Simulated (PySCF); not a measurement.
Someone meant to run B3LYP/6-31G, IEF-PCM(water) in PySCF on C3H4N2, charge -1, doublet, geometry from GFN2-xTB (a state made from the parent by changing its charge; the spin is typed, not shown lowest).

Input for PySCF:
```python
from pyscf import gto, scf, dft, solvent

mol = gto.Mole()
mol.atom = '''
    C     0.07491727    1.19524625    0.05581802
    C     1.12265737    0.30853675   -0.07213509
    N     0.73207583   -0.98800433   -0.09169053
    N    -0.68436489   -0.94822563    0.09948234
    C    -1.10606272    0.43183447    0.04165701
    H     0.13603096    2.27759268    0.07276310
    H     2.17869918    0.53995731   -0.16544557
    H    -1.13386785   -1.55082418   -0.60524724
    H    -2.06391032    0.67317921    0.49134755
'''
mol.basis = '6-31g'
mol.charge = -1
mol.spin = 1
mol.verbose = 4
mol.build()

mf = dft.UKS(mol)
mf.xc = 'b3lyp'
mf = mf.PCM()
mf.with_solvent.method = 'IEFPCM-SMD'
mf.with_solvent.eps = 78.3553
mf.kernel()
```

It wrote (shortened):

```
level_shift factor = 0
DIIS = <class 'pyscf.scf.diis.CDIIS'>
diis_start_cycle = 1
diis_space = 8
diis_damp = 0
SCF conv_tol = 1e-09
SCF conv_tol_grad = None
SCF max_cycles = 50
direct_scf = True
direct_scf_tol = 1e-13
number electrons alpha = 19  beta = 18
XC library pyscf.dft.libxc version 7.1.2
    S. Lehtola, C. Steigemann, M. J. T. Oliveira, and M. A. L. Marques,  SoftwareX 7, 1–5 (2018)
XC functionals = b3lyp
    P. J. Stephens, F. J. Devlin, C. F. Chabalowski, and M. J. Frisch,  J. Phys. Chem. 98, 11623 (1994)
radial grids:
    Treutler-Ahlrichs [JCP 102, 346 (1995); DOI:10.1063/1.469408] (M4) radial grids

becke partition: Becke, JCP 88, 2547 (1988); DOI:10.1063/1.454033
pruning grids: <function nwchem_prune>
grids dens level: 3
symmetrized grids: False
atomic radii adjust function: <function treutler_atomic_radii_adjust>
small_rho_cutoff = 0
******** <class 'pyscf.solvent.pcm.PCM'> (In testing) ********

WARN: PCM is an experimental feature. It is still in testing.
Features and APIs may be changed in the future.

lebedev_order = 29 (302 grids per sphere)
eps = 78.3553
frozen = False
Set gradient conv threshold to 3.16228e-05
tot grids = 109392
Traceback (most recent call last):
  File "input.py", line 26, in <module>
  File "<string>", line 2, in kernel
  File "site-packages/pyscf/scf/hf.py", line 2099, in scf
  File "site-packages/pyscf/scf/hf.py", line 132, in kernel
  File "site-packages/pyscf/solvent/_attach_solvent.py", line 88, in get_veff
  File "site-packages/pyscf/solvent/ddcosmo.py", line 764, in kernel
  File "site-packages/pyscf/solvent/pcm.py", line 470, in _get_vind
  File "site-packages/pyscf/solvent/pcm.py", line 445, in build
RuntimeError: Unknown implicit solvent model: IEFPCM-SMD
```

What went wrong, and how is it mended?

The model's name is misspelt. The program stops before any SCF cycle: `RuntimeError: Unknown implicit solvent model: IEFPCM-SMD`. Mend: 'IEF-PCM'.
```diff
 mf = mf.PCM()
-mf.with_solvent.method = 'IEFPCM-SMD'
+mf.with_solvent.method = 'IEF-PCM'
 mf.with_solvent.eps = 78.3553
```
The mended run converges to -226.14518 Eh.
